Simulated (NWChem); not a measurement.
```csv
,SMILES,formula,geometry optimised at
A,[NH]=[Nb]([F])([CH3])[F],CH4F2NNb,PBE-D3(BJ)/def2-SVP
B,ClC(=CF)Cl,C2HCl2F,B3LYP/6-31G* (spherical d)
C,[S]=[W](=[NH])([OH])[Cl],WNH2SOCl,PBE0/def2-SVP
D,ClC(Cl)(Br)Cl,CBrCl3,PBE0/def2-SVP
```

Task: Rank by dipole moment, lowest first, as NWChem gives it at PBE/def2-SVP; def2 core potentials past Kr. Flexible species stand in one conformer each, which need not be the lowest.

Result: D (0.02 D), B (1.01 D), A (1.26 D), C (3.51 D)
